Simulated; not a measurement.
Reaction (ligand exchange at the In–N bond): `CC(C)(C)[NH][In]([F])[F]` + `C[SeH]` → `C[Se][In]([F])[F]` + `CC(C)(C)N`

Calculated with an electronic-structure code (gas phase, PBE0-D4/def2-TZVP geometries, no zero-point term in ΔE). CBS: MP2 limit from def2 TZ/QZ plus the TZ coupled-cluster correction, frozen cores. DFT in def2-TZVPP. HSE06 is defined as in plane-wave codes. Elements past krypton have def2 core potentials. For In, Se outer-core shells are correlated without core-valence functions, which leaves a few kJ/mol of doubt a bond. Scalar relativity is left out up to krypton. One conformer a species, not always the lowest.

| level | ΔE (kJ/mol) |
| --- | --- |
| revPBE-D4 | -96.1 |
| r2SCANh-D4 | -100.9 |
| PBE | -101.9 |
| r2SCAN0 | -105.3 |
| HSE06 | -106.3 |
| CAM-B3LYP | -98.6 |
| MP2/def2-SVP | -84.8 |
| CCSD(T)/def2-TZVPP | -87.6 |

Question: What does CCSD(T)/CBS give? (Estimate.)

Answer: Computed: -91.2 kJ/mol. The listed levels differ from it by -4.9, -9.7, -10.7, -14.1, -15.1, -7.4, 6.4, 3.6 kJ/mol.

Largest T1 diagnostic among the species: 0.015.

In def2-TZVPP, CCSD(T) changes the Hartree–Fock value by +26.9 kJ/mol (the triples alone add +3.5 kJ/mol) and MP2 changes it by +26.4 kJ/mol. At CCSD(T), def2-SVP lies +6.1 kJ/mol from the extrapolated value and def2-TZVPP +3.7 kJ/mol. The D4 term adds +6.3 kJ/mol with B3LYP and +3.7 kJ/mol with PBE0; it sums over pairs of atoms, weighted by their polarisabilities, and B3LYP, whose exchange is more repulsive, gets the larger term.

B3LYP here is the variant with VWN-RPA as its local correlation; programs differ in this.

CCSD(T)/CBS has its own doubt, a few kJ/mol and more with outer-core shells, so smaller differences from it don't rank the levels.

Wall times of runs on species here (6 to 18 atoms): revPBE-D4/def2-TZVPP single point (4 runs), 1.3 to 3.2 s each on 2 to 4 threads, plus one NVIDIA H100 GPU for one of the runs; CCSD(T)/def2-TZVPP single point (4 runs), 17 s to 10 min each on 2 to 4 threads, plus one NVIDIA H100 GPU for one of the runs. The processor was Arm Neoverse V2 (where recorded). Some hosts and some GPUs were shared, and the program was a development build.
